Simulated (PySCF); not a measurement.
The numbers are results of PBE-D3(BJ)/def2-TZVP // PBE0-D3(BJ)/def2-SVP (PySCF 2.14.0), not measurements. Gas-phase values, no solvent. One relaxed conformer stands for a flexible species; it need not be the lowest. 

Reference species (SMILES): `CO[Si](I)(I)OC` (C–O–Si–I torsion 180°, I–Si–O–C torsion -62°) (neutral, multiplicity 1).

S1 oscillator strength: 0.018
HOMO: -6.39 eV

Changed species: `O([Si](I)(OC)OC)C` (1 of 4 OCH3 replaced by I; the reference has 2 of 4 OCH3 replaced by I).

### Question
What does the change do to the S1 oscillator strength and HOMO?

### Answer
the S1 oscillator strength stays essentially unchanged; the HOMO drops by 0.03 eV, to -6.42 eV.
